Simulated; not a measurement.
Values are calculated unless marked as measured or tabulated.
All-electron atom: Cu3+ in [Ar] 3d8. Code: a radial shooting solver on a logarithmic mesh with Libxc functionals. Model: scalar-relativistic Kohn-Sham, B86b exchange with PBE correlation, spin-polarised, spherical densities, finite nucleus; open shells are filled with parallel spins first; Fermi nuclear charge, rms radius 3.8823 fm.

Normalised radial functions P(r) = r R(r), r in bohr:

r         3s down   3d up    4s up
0.002562   0.0931  0.0000   0.0320
0.003336   0.1177  0.0000   0.0404
0.004343   0.1477  0.0000   0.0507
0.00561    0.1825  0.0001   0.0627
0.007306   0.2241  0.0001   0.0770
0.009513   0.2706  0.0002   0.0929
0.01239    0.3193  0.0005   0.1096
0.016      0.3636  0.0010   0.1248
0.02083    0.3976  0.0021   0.1364
0.02713    0.4065  0.0044   0.1393
0.03533    0.3727  0.0089   0.1275
0.046      0.2769  0.0178   0.0943
0.05942    0.1113  0.0340   0.0370
0.07737   -0.1312  0.0642  -0.0466
0.1007    -0.4096  0.1167  -0.1420
0.1312    -0.6410  0.2021  -0.2197
0.1695    -0.7064  0.3256  -0.2376
0.2207    -0.5019  0.4971  -0.1587
0.2873    -0.0037  0.6996   0.0221
0.3741     0.6448  0.8966   0.2434
0.4833     1.1585  1.0316   0.3833
0.6293     1.3290  1.0613   0.3361
0.8195     1.1046  0.9649   0.0678
1.067      0.6842  0.7735  -0.3233
1.378      0.3195  0.5476  -0.6559
1.795      0.1021  0.3257  -0.7972
2.337      0.0209  0.1561  -0.6853
3.043      0.0024  0.0558  -0.4188
3.931      0.0001  0.0141  -0.1782
5.119      0.0000  0.0020  -0.0461
6.665      0.0000  0.0002  -0.0066

3s down: eigenvalue -159.39 eV, 2 radial nodes at r = 0.0676, 0.288 bohr, <r> = 0.706 bohr, 90 % of the charge inside 1.06 bohr. 3d up: eigenvalue -49.989 eV, 0 radial nodes, <r> = 0.850 bohr, 90 % of the charge inside 1.44 bohr. 4s up (empty): eigenvalue -34.830 eV, 3 radial nodes at r = 0.0674, 0.280, 0.861 bohr, <r> = 2.05 bohr, 90 % of the charge inside 2.99 bohr.

Run time: the run behind this took 0.16 s (wall time) on one thread of Arm Neoverse V2. The host was shared with other jobs.
